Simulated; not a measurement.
A set of 12 reactions (redistribution), with CCSD(T)/CBS values in kJ/mol:

| reaction | ΔE |
| --- | --- |
| `NC[SiH2][SiH2]Cl` + `F[SiH2]C#[C][GeH3]` → `F[SiH2]C#C[SiH2]Cl` + `NC[SiH2][GeH3]` | -35.6 |
| `O[SiH2][AlH][SiH3]` + `[F][Ga]([F])[F]` → `O[SiH2][AlH][F]` + `[F][Ga]([F])[SiH3]` | -163.3 |
| `[OH][AlH][SiH2]P` + `C[SiH2][GaH2]` → `P[SiH2][GaH2]` + `C[SiH2][AlH][OH]` | 1.8 |
| `FBC(F)Cl` + `BN(C)C` → `CN(C)BF` + `BC(F)Cl` | 1.9 |
| `[SiH3][O][GeH2][SiH3]` + `O[SiH2]O[SiH2]F` → `O[SiH2]O[SiH2][SiH3]` + `[F][GeH2][O][SiH3]` | 102.3 |
| `[SiH3][O][GeH2][SiH3]` + `F[CH2][AlH][SiH3]` → `[F][GeH2][O][SiH3]` + `[SiH3][CH2][AlH][SiH3]` | -186.6 |
| `O[SiH](F)[AlH2]` + `O[SiH2][AlH][Cl]` → `F[SiH]([AlH2])[AlH][Cl]` + `O[SiH2]O` | -36.2 |
| `NBO[SiH3]` + `OC[B](Cl)[GeH3]` → `NB(O)O[SiH3]` + `C[B](Cl)[GeH3]` | -215.8 |
| `C[Si](C)([SiH3])Cl` + `[NH2][In]([OH])[Br]` → `C[Si](O)([SiH3])Cl` + `[CH3][In]([NH2])[Br]` | -61.3 |
| `C[Si](C)([SiH3])Cl` + `C[SiH2]OP` → `C[Si](C)(P)Cl` + `C[SiH2]O[SiH3]` | -143.9 |
| `CC[SiH]` + `CO[SiH](F)[SiH3]` → `CO[SiH]` + `CC[SiH](F)[SiH3]` | -40.7 |
| `F[BH][GaH][F]` + `C=C[SiH2]N` → `C=[CH][GaH][F]` + `N[SiH2]BF` | 7.9 |

Isolated molecules relaxed with PBE0-D4/def2-TZVP; ΔE leaves out vibrations. CCSD(T)/CBS is the MP2 limit (def2-TZVPP, def2-QZVPP) plus CCSD(T) − MP2 in def2-TZVPP, frozen cores. This one scheme is used for every species. DFT in def2-TZVPP. B3LYP here is the variant with VWN-RPA as its local correlation; programs differ in this. Elements past krypton have def2 core potentials. For Br, Ga, Ge, In outer-core shells are correlated without core-valence functions, which leaves a few kJ/mol of doubt a bond. Scalar relativity is left out up to krypton. Each species was taken in one conformer, which may not be the lowest. Close contacts that the SMILES don't draw, and that count in the energies: Cl···B 2.15 Å in `BC(F)Cl`; Cl···Al 2.51 Å in `F[SiH]([AlH2])[AlH][Cl]`.

Give the mean, mean absolute and largest difference (level minus CCSD(T)/CBS, kJ/mol) for: PBE-D4, r2SCAN-D4, B3LYP-D4, ωB97X-V, ωB97M-V, r2SCAN, PBE0, HF/def2-TZVPP, SCS-MP2/def2-TZVPP, CCSD/def2-TZVPP, CCSD(T)/def2-TZVPP, HF/def2-QZVPP, SCS-MP2/def2-QZVPP, MP2/CBS(def2). (An estimate is asked.)

The calculation gave: 
```
             level  mean  mean absolute  largest
            PBE-D4   2.9            9.2     23.2
         r2SCAN-D4  -1.0            3.9     -7.8
          B3LYP-D4   1.7            4.3     14.4
           ωB97X-V   2.1            4.5    -10.7
           ωB97M-V  -0.6            2.9      5.6
            r2SCAN  -1.0            3.7     -7.7
              PBE0   1.9            5.2     14.8
     HF/def2-TZVPP   3.0            7.4     26.7
SCS-MP2/def2-TZVPP  -0.3            3.7    -11.7
   CCSD/def2-TZVPP   1.3            3.2     13.4
CCSD(T)/def2-TZVPP   0.9            2.7     14.7
     HF/def2-QZVPP   2.8            7.7     26.7
SCS-MP2/def2-QZVPP  -0.8            2.9    -12.6
     MP2/CBS(def2)  -3.7            4.5    -16.0
```

The largest T1 diagnostic in the set is 0.015, for `CO[SiH]` (customary mark 0.02).

CCSD(T)/CBS is a level of theory with its own doubt, and the functionals carry their triple-zeta basis error, so these figures describe this set and don't rank the functionals.

Wall times of runs on species here (4 to 14 atoms): PBE-D4/def2-TZVPP single point (45 runs), 0.65 to 6.5 s each on 2 to 4 threads, plus one NVIDIA H100 GPU for one of the runs; r2SCAN-D4/def2-TZVPP single point (45 runs), 1.4 to 12 s each on 2 to 4 threads, plus one NVIDIA H100 GPU for one of the runs; wB97X-V/def2-TZVPP single point (45 runs), 1.9 to 18 s each on 2 to 4 threads, plus one NVIDIA H100 GPU for one of the runs; MP2/def2-QZVPP single point (44 runs), 3.3 to 55 s each on 2 to 4 threads, plus one NVIDIA H100 GPU for 3 of the runs; PBE0-D4/def2-TZVP relaxation (45 runs), 4.5 s to 2.6 min each on 2 to 4 threads, plus one NVIDIA H100 GPU for 2 of the runs; PBE0-D4/def2-TZVP vibrational analysis (37 runs), 17 s to 9 min each on 2 to 4 threads, plus one NVIDIA H100 GPU for one of the runs. They ran on various AMD EPYC, Arm Neoverse and Intel Xeon processors (where recorded). Some hosts and some GPUs were shared with other jobs. The program was a development build.
